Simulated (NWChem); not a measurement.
```json
[
 {"": "A", "SMILES": "C=C[Si@@H](C)F", "formula": "C3H7FSi", "geometry optimised at": "PBE0/def2-SVP"},
 {"": "B", "SMILES": "B(N)(/C=C\\F)F", "formula": "C2H4BF2N", "geometry optimised at": "PBE0/def2-SVP"},
 {"": "C", "SMILES": "BP", "formula": "BPH4", "geometry optimised at": "PBE0/def2-SVP"},
 {"": "D", "SMILES": "[F][Ga]([Cl])[Cl]", "formula": "GaCl2F", "geometry optimised at": "PBE0/def2-SVP"}
]
```

**Question.** Rank by dipole moment, lowest first, as NWChem gives it at MN15-L/6-31G*. Flexible species stand in one conformer each, which need not be the lowest.

**Answer.** D (0.43 D), C (0.93 D), B (1.37 D), A (1.70 D)
